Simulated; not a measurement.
The gallium ion Ga+, 30 electrons, occupied as [Ar] 3d10 4s2. Calculated with a radial shooting solver on a logarithmic mesh with Libxc functionals: scalar-relativistic Kohn-Sham, PBEsol, spin-polarised, spherical densities, point nucleus.

Normalised radial functions P(r) = r R(r), r in bohr:

| r | 3d | 4s |
|---|---|---|
| 0.007073 | 0.0001 | 0.0679 |
| 0.00921 | 0.0003 | 0.0816 |
| 0.01199 | 0.0006 | 0.0959 |
| 0.01574 | 0.0013 | 0.1092 |
| 0.0205 | 0.0027 | 0.1178 |
| 0.0269 | 0.0056 | 0.1180 |
| 0.03503 | 0.0113 | 0.1039 |
| 0.04562 | 0.0225 | 0.0704 |
| 0.05987 | 0.0444 | 0.0121 |
| 0.07796 | 0.0829 | -0.0641 |
| 0.1023 | 0.1509 | -0.1465 |
| 0.1333 | 0.2561 | -0.1996 |
| 0.1735 | 0.4081 | -0.1880 |
| 0.2278 | 0.6095 | -0.0816 |
| 0.2966 | 0.8226 | 0.0962 |
| 0.3893 | 1.0081 | 0.2751 |
| 0.5069 | 1.0948 | 0.3330 |
| 0.66 | 1.0543 | 0.2058 |
| 0.8663 | 0.8949 | -0.0903 |
| 1.128 | 0.6769 | -0.4237 |
| 1.481 | 0.4460 | -0.6749 |
| 1.928 | 0.2578 | -0.7414 |
| 2.511 | 0.1246 | -0.6257 |
| 3.295 | 0.0457 | -0.3963 |
| 4.291 | 0.0125 | -0.1876 |
| 5.632 | 0.0021 | -0.0593 |
| 7.334 | 0.0002 | -0.0121 |

3d: eigenvalue -27.458 eV, 0 radial nodes, <r> = 0.808 bohr, 90 % of the charge inside 1.39 bohr. 4s: eigenvalue -16.363 eV, 3 radial nodes at r = 0.0627, 0.259, 0.805 bohr, <r> = 2.21 bohr, 90 % of the charge inside 3.32 bohr.

The calculation behind this took 0.23 s of wall time on one thread (processor not recorded).
